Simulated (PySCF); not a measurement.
Isomers of C4H9FSi, mass 104.046 u with the commonest isotopes. Method: wB97X-D/def2-SVPD in PySCF (dipole) on a GFN2-xTB geometry, gas phase. One conformer each, none proved a minimum here; rigid rotors.

**Question.** Order these by radius of gyration √(Σ m r²/M), smallest first.
A. `[CH2:1]=[C:2]([F:3])[CH2:4][CH2:5][SiH3:6]` with C1–C2–C4–C5 -106°, C2–C4–C5–Si6 -179°
B. `[F:1][C@H:2]1[CH2:3][CH2:4][SiH2:5][CH2:6]1` with F1–C2–C3–C4 173°, C2–C3–C4–Si5 -38°, C3–C4–Si5–C6 14°, C4–Si5–C6–C2 13°
C. `[CH2:1]=[C:2]([CH3:3])[SiH2:4][CH2:5][F:6]` with C1–C2–Si4–C5 120°, C2–Si4–C5–F6 67°
D. `[CH3:1][Si@H:2]1[CH2:3][C@H:4]([F:5])[CH2:6]1` with C1–Si2–C3–C4 104°, Si2–C3–C4–F5 130°, C3–C4–C6–Si2 -10°, C1–Si2–C6–C4 -104°
E. `[CH3:1][C@@H:2]1[CH2:3][SiH2:4][C@@H:5]1[F:6]` with C1–C2–C3–Si4 -101°, C2–C3–Si4–C5 -13°, C3–Si4–C5–F6 132°, C1–C2–C5–Si4 101°

**Answer.** E (1.680 Å), B (1.756 Å), D (1.844 Å), C (1.906 Å), A (2.174 Å).

**Question.** Order these by rotational constant B, largest first.
A. `[CH3:1]/[C:2]([SiH3:3])=[CH:4]/[CH2:5][F:6]` with C2–C4–C5–F6 0°
B. `[CH3:1][Si@H:2]1[CH2:3][C@H:4]([F:5])[CH2:6]1` with C1–Si2–C3–C4 104°, Si2–C3–C4–F5 130°, C3–C4–C6–Si2 -10°, C1–Si2–C6–C4 -104°
C. `[CH3:1][C@@H:2]1[SiH2:3][CH2:4][C@@H:5]1[F:6]` with C1–C2–Si3–C4 -102°, C2–Si3–C4–C5 -13°, Si3–C4–C5–F6 138°, C1–C2–C5–C4 100°
D. `[CH2:1]=[C:2]([CH3:3])[SiH2:4][CH2:5][F:6]` with C1–C2–Si4–C5 120°, C2–Si4–C5–F6 67°
E. `[CH3:1][C@@H:2]1[CH2:3][SiH2:4][C@@H:5]1[F:6]` with C1–C2–C3–Si4 -101°, C2–C3–Si4–C5 -13°, C3–Si4–C5–F6 132°, C1–C2–C5–Si4 101°
F. `[CH2:1]=[C:2]([F:3])[CH2:4][CH2:5][SiH3:6]` with C1–C2–C4–C5 -106°, C2–C4–C5–Si6 -179°
G. `[F:1][C@H:2]1[CH2:3][CH2:4][SiH2:5][CH2:6]1` with F1–C2–C3–C4 173°, C2–C3–C4–Si5 -38°, C3–C4–Si5–C6 14°, C4–Si5–C6–C2 13°
H. `[CH3:1][C@@H:2]1[CH2:3][SiH2:4][C@H:5]1[F:6]` with C1–C2–C3–Si4 -136°, C2–C3–Si4–C5 11°, C3–Si4–C5–F6 -128°, C1–C2–C5–Si4 136°

**Answer.** E (2844 MHz), H (2691 MHz), C (2569 MHz), A (2282 MHz), G (2149 MHz), D (1796 MHz), B (1654 MHz), F (1151 MHz).

**Question.** Order these by rotational constant A, smallest first.
A. `[CH3:1][C@@H:2]1[SiH2:3][CH2:4][C@@H:5]1[F:6]` with C1–C2–Si3–C4 -102°, C2–Si3–C4–C5 -13°, Si3–C4–C5–F6 138°, C1–C2–C5–C4 100°
B. `[CH3:1][C@@H:2]1[CH2:3][SiH2:4][C@@H:5]1[F:6]` with C1–C2–C3–Si4 -101°, C2–C3–Si4–C5 -13°, C3–Si4–C5–F6 132°, C1–C2–C5–Si4 101°
C. `[CH2:1]=[C:2]([F:3])[CH2:4][CH2:5][SiH3:6]` with C1–C2–C4–C5 -106°, C2–C4–C5–Si6 -179°
D. `[F:1][C@H:2]1[CH2:3][CH2:4][SiH2:5][CH2:6]1` with F1–C2–C3–C4 173°, C2–C3–C4–Si5 -38°, C3–C4–Si5–C6 14°, C4–Si5–C6–C2 13°
E. `[CH3:1][C@@H:2]1[CH2:3][SiH2:4][C@H:5]1[F:6]` with C1–C2–C3–Si4 -136°, C2–C3–Si4–C5 11°, C3–Si4–C5–F6 -128°, C1–C2–C5–Si4 136°
F. `[CH3:1]/[C:2]([SiH3:3])=[CH:4]/[CH2:5][F:6]` with C2–C4–C5–F6 0°
G. `[CH3:1][Si@H:2]1[CH2:3][C@H:4]([F:5])[CH2:6]1` with C1–Si2–C3–C4 104°, Si2–C3–C4–F5 130°, C3–C4–C6–Si2 -10°, C1–Si2–C6–C4 -104°
H. `[CH2:1]=[C:2]([CH3:3])[SiH2:4][CH2:5][F:6]` with C1–C2–Si4–C5 120°, C2–Si4–C5–F6 67°

**Answer.** E (3427 MHz), B (3529 MHz), F (3670 MHz), A (4061 MHz), H (4226 MHz), D (5155 MHz), G (6666 MHz), C (7275 MHz).

| SMILES | point group | Ia (u·Å²) | Ib (u·Å²) | Ic (u·Å²) | κ | μa (D) | μb (D) | μc (D) |
| --- | --- | --- | --- | --- | --- | --- | --- | --- |
| F[C@H]1CC[SiH2]C1 | C1 | 98.04 | 235.19 | 308.34 | -0.71 | 1.72 | 0.51 | 0.39 |
| C[C@@H]1C[SiH2][C@@H]1F | C1 | 143.19 | 177.68 | 266.53 | 0.16 | 1.16 | 1.38 | 0.66 |
| C[C@@H]1C[SiH2][C@H]1F | C1 | 147.47 | 187.83 | 299.41 | 0.15 | 0.25 | 1.93 | 0.45 |
| C=C(F)CC[SiH3] | C1 | 69.47 | 439.16 | 475.06 | -0.97 | 0.56 | 1.20 | 0.01 |
| C=C(C)[SiH2]CF | C1 | 119.60 | 281.46 | 354.59 | -0.74 | 0.76 | 0.93 | 0.56 |
| C[Si@H]1C[C@H](F)C1 | Cs | 75.81 | 305.56 | 326.41 | -0.96 | 2.42 | 0.00 | 0.69 |
| C/C([SiH3])=C/CF | Cs | 137.72 | 221.48 | 346.91 | -0.25 | 0.05 | 2.17 | 0.00 |
| C[C@@H]1[SiH2]C[C@@H]1F | C1 | 124.46 | 196.73 | 277.72 | -0.33 | 1.66 | 0.10 | 0.49 |

Run times: 8 timed runs behind this (TDDFT wB97X-D/def2-SVPD; inputs of 15 atoms) took 36 to 73 s of wall time each (median 53 s), on one thread of Arm Neoverse N1 or Arm Neoverse V1. The hosts were shared with other jobs.
